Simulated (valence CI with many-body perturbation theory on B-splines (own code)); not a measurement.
Energy levels of Ts102+

Computed by relativistic CI+MBPT: five valence electrons over a frozen Dirac-Fock core [Ne], radial functions for each j: 11 s, 11 p, 10 d, 8 f, 5 g, 2 h, with the one-electron correlation potential Σ1 (screened to all orders), the two-electron term Σ2, the three-electron term Σ3, Breit, model QED; selected single and double excitations, second order for the rest, scaled by the run's own slope (own B-spline code, finite nucleus).

The last digits are not significant, and no measured levels were compared; by estimate large intervals hold to a few tenths of a per cent, small ones and those within an open d or f shell to about a per cent. Among the levels kept, up to 4300 cm⁻¹ of a level comes from second order outside the variational space, and about a tenth of that is noise between levels of different J, which matters for small intervals. The start configuration was taken from a lighter ion of the sequence.

Levels 181 to 200 of 200, with energies above the lowest level, (3s^2 3p1/2^2 3p3/2) J=3/2. "Leading %" is the weight of the configuration and term that name the level; weights of strongly mixed levels are sums over their largest components and can fall short, so below about 35 % the name and the second component can differ from the true leading terms, or belong to a minority configuration. In the jj column 3d3/2^4 stands for four electrons in 3d with j = 3/2. Lifetimes count E1, E2, E3, M1 and M2 decay at the calculated energies, and are blank where another channel may lead or the interval is too uncertain; long ones can be off by a factor of two.

| No. | Configuration | Term | J | E (eV) | Leading % | Lifetime | Leading jj | Second component |
| --- | --- | --- | --- | --- | --- | --- | --- | --- |
| 181 | 3s2.3p.3d2 | 2G° | 9/2 | 9305.6 | 63 | 2.79 fs | 3s^2 3p3/2 3d3/2 3d5/2 (89 %) | 17 % 3s2.3p.3d2 2H° |
| 182 | 3s2.3p.3d2 | 4D° | 5/2 | 9311.5 | 33 | 2.11 fs | 3s^2 3p3/2 3d3/2 3d5/2 (77 %) | 21 % 3s2.3p.3d2 2D° |
| 183 | 3s2.3p.3d2 | 2D° | 3/2 | 9319.5 | 33 | 3.45 fs | 3s^2 3p3/2 3d3/2 3d5/2 (63 %) | 9 % 3s2.3p.3d2 4F° |
| 184 | 3s2.3p.3d2 | 2D° | 3/2 | 9320.4 | 15 | 4.05 fs | 3s 3p1/2 3d3/2^3 (38 %) | 12 % 3s.3p.3d3 4F° |
| 185 | 3s2.3p.3d2 | 4S° | 3/2 | 9324.2 | 29 | 1.85 fs | 3s^2 3p3/2 3d3/2 3d5/2 (73 %) | 12 % 3s2.3p.3d2 2P° |
| 186 | 3s.3p.3d3 | 4F° | 3/2 | 9326.8 | 9 | 3.17 fs | 3p1/2^2 3p3/2 3d3/2^2 (71 %) | 9 % 3p3.3d2 2P° |
| 187 | 3s2.3p.3d2 | 2P° | 1/2 | 9332.4 | 70 | 3.64 fs | 3s^2 3p3/2 3d3/2 3d5/2 (95 %) | 20 % 3s2.3p.3d2 4D° |
| 188 | 3s2.3p.3d2 | 2F° | 5/2 | 9334.4 | 68 | 2.56 fs | 3s^2 3p3/2 3d3/2 3d5/2 (86 %) | 12 % 3s2.3p.3d2 2D° |
| 189 | 3s.3p.3d3 | 2F° | 5/2 | 9347.9 | 20 | 3.04 fs | 3s 3p1/2 3d3/2^3 (89 %) | 14 % 3s.3p.3d3 4F° |
| 190 | 3s.3p.3d3 | 4D° | 1/2 | 9406.5 | 42 | 1.58 fs | 3s 3p1/2 3d3/2^3 (92 %) | 17 % 3s.3p.3d3 6F° |
| 191 | 3s.3p.3d3 | 4D° | 3/2 | 9415.0 | 20 | 1.57 fs | 3s 3p1/2 3d3/2^3 (89 %) | 13 % 3s.3p.3d3 2P° |
| 192 | 3s.3p2.3d2 | 6G | 9/2 | 9463.3 | 34 | 48.6 fs | 3s 3p1/2 3p3/2 3d3/2 3d5/2 (88 %) | 10 % 3s.3p2.3d2 4F |
| 193 | 3s.3p2.3d2 | 6D | 7/2 | 9467.8 | 28 | 45.3 fs | 3s 3p1/2 3p3/2 3d3/2 3d5/2 (89 %) | 18 % 3s.3p2.3d2 6G |
| 194 | 3s.3p2.3d2 | 6D | 5/2 | 9483.5 | 43 | 207 fs | 3s 3p1/2 3p3/2 3d3/2 3d5/2 (98 %) | 21 % 3s.3p2.3d2 6S |
| 195 | 3s.3p2.3d2 | 4H | 11/2 | 9489.3 | 49 | 304 fs | 3s 3p1/2 3p3/2 3d3/2 3d5/2 (100 %) | 26 % 3s.3p2.3d2 6G |
| 196 | 3s.3p2.3d2 | 4P | 1/2 | 9498.8 | 32 | 17.4 fs | 3s 3p1/2 3p3/2 3d3/2 3d5/2 (80 %) | 9 % 3p4.3d 2P |
| 197 | 3p4.3d | 2F | 7/2 | 9506.5 | 25 | 8.20 fs | 3p1/2^2 3p3/2^2 3d5/2 (50 %) | 20 % 3p4.3d 4D |
| 198 | 3s.3p2.3d2 | 6F | 3/2 | 9507.1 | 24 | 24.9 fs | 3s 3p1/2 3p3/2 3d3/2 3d5/2 (96 %) | 14 % 3s.3p2.3d2 4F |
| 199 | 3p4.3d | 4F | 9/2 | 9508.4 | 36 | 8.69 fs | 3p1/2^2 3p3/2^2 3d5/2 (55 %) | 18 % 3p4.3d 2G |
| 200 | 3s.3p2.3d2 | 6F | 5/2 | 9508.7 | 25 | 30.5 fs | 3s 3p1/2 3p3/2 3d3/2 3d5/2 (94 %) | 14 % 3s.3p2.3d2 4G |

Where two levels of one J and parity lie close, their mixing, g and order are uncertain.

Timing: the run behind this needed 3.9 min (wall time) on one thread of Intel Xeon Platinum 8259CL (Skylake/Cascade Lake). The host was shared with other jobs.
